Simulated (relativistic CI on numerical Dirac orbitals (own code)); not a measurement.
# Radial parameters of Md LVI

Method of calculation: Dirac-Coulomb-Breit CI, orbitals from a KLI potential per configuration, model QED, unscaled Slater integrals (own radial code, finite nucleus).

Slater integrals F^k, G^k are unscaled and averaged over j, outside the closed core [Ar] 3d10; ζ comes from projecting the Hamiltonian with its Breit term on Σ l·s of the shell.

- 4s²4p⁶4d⁹4f: ζ(4d) = 283000, F^2(4d,4f) = 362020, F^4(4d,4f) = 234440, G^1(4d,4f) = 353420, G^3(4d,4f) = 248890, G^5(4d,4f) = 184450, ζ(4f) = 61307 cm⁻¹; <r>(4d) = 0.2781, <r^2>(4d) = 0.08865, <r>(4f) = 0.2556, <r^2>(4f) = 0.07385 (bohr units).
- 4s²4p⁵4d¹⁰4f: ζ(4p) = 2.5163e+06, F^2(4p,4f) = 368280, G^2(4p,4f) = 283220, G^4(4p,4f) = 209990, ζ(4f) = 61140 cm⁻¹; <r>(4p) = 0.2752, <r^2>(4p) = 0.08629, <r>(4f) = 0.2556, <r^2>(4f) = 0.07386 (bohr units).
- 4s4p⁶4d¹⁰4f: G^3(4s,4f) = 265720, ζ(4f) = 61635 cm⁻¹; <r>(4s) = 0.2596, <r^2>(4s) = 0.07613, <r>(4f) = 0.2555, <r^2>(4f) = 0.07378 (bohr units).

Averages of the first 10 configurations, taken without configuration mixing, which lowers the lowest level and can move excited configurations by several eV; other configurations of the list can lie among them:

| Configuration | Parity | States | Average energy above the lowest level (eV) |
| --- | --- | --- | --- |
| 4s²4p⁶4d¹⁰ | even | 1 | 0.1 |
| 4s²4p⁶4d⁹4f | odd | 140 | 388.2 |
| 4s²4p⁵4d¹⁰4f | even | 84 | 903.5 |
| 4s4p⁶4d¹⁰4f | odd | 28 | 1415.1 |
| 4s²4p⁶4d⁹5s | even | 20 | 1014.5 |
| 4s²4p⁶4d⁹5p | odd | 60 | 1235.0 |
| 4s²4p⁶4d⁹5d | even | 100 | 1459.6 |
| 4s²4p⁵4d¹⁰5s | odd | 12 | 1531.1 |
| 4p⁶4d¹⁰4f² | even | 91 | 2834.5 |
| 4p⁶4d⁹4f³ | odd | 3640 | 3223.8 |

Time and hardware: the calculation behind this took 2 s of wall time on one thread of Arm Neoverse V2. The host was shared, so the time is rough.
